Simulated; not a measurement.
Coupled-cluster diagnostics for `CB1C=CC=C1C1=CC=C(C2=CC=CB2C)B1C`.

Geometry of the singlet (PBE-D4/def2-SVP):

Cartesian coordinates in Å:
```
C -0.4040 -2.9845 2.5084
B 0.1378 -3.5368 1.1485
C 0.4940 -5.0316 0.8293
C 1.1532 -5.0132 -0.3785
C 1.2287 -3.6737 -0.9691
C 0.5978 -2.7144 -0.1775
C 0.5160 -1.3161 -0.4494
C 1.2415 -0.6245 -1.4412
C 0.9939 0.7853 -1.4613
C 0.0527 1.1885 -0.4938
C -0.3206 2.5216 -0.2087
C -1.2081 2.9045 0.8055
C -1.3678 4.3526 0.8638
C -0.6169 5.0183 -0.0854
B 0.1482 3.9253 -0.8996
C 1.1326 4.1403 -2.1028
B -0.4841 -0.2042 0.1042
C -1.8662 -0.4371 0.8007
H -0.2073 -1.9120 2.6984
H -1.5142 -3.1064 2.4834
H -0.0633 -3.5856 3.3767
H 0.3570 -5.9469 1.4235
H 1.5960 -5.8905 -0.8829
H 1.7112 -3.4901 -1.9437
H 1.9626 -1.0978 -2.1293
H 1.5191 1.4623 -2.1517
H -1.7258 2.2237 1.4973
H -2.0298 4.8326 1.6063
H -0.6160 6.1138 -0.1855
H 2.1489 3.7734 -1.8308
H 1.2288 5.1971 -2.4213
H 0.8320 3.5344 -2.9858
H -2.6525 0.2369 0.4036
H -1.7505 -0.1615 1.8761
H -2.2250 -1.4836 0.7728
```

Correlated methods freeze 18 core orbitals. At PBE0-D4/def2-TZVP a triplet of charge 0 lies 0.20 eV below the restricted singlet at the same geometry.

(1) Estimate the CCSD(T) correlation energy, the shares of MP2 and (T), T1 and the reference's ⟨S²⟩ for: charge 0, singlet, own geometry in def2-SVP; and the rough time on 2 threads of AMD EPYC 7R13 on a shared host and a share (18 GiB) of an NVIDIA H100 80GB HBM3.

Answers

(1) 
```
                          state     basis  correlation (eV)  MP2 share (%)  (T) share (%)     T1  ⟨S²⟩ (pure)  wall time                  remarks
charge 0, singlet, own geometry  def2-SVP           -66.911           90.2            4.5  0.013  0.00 (0.00)       56 s  restricted SCF unstable
```
Customary marks for T1 are 0.02 (closed shells), 0.045 (open shells) and about 0.05 (3d metals). T1 stays under 0.02 throughout.
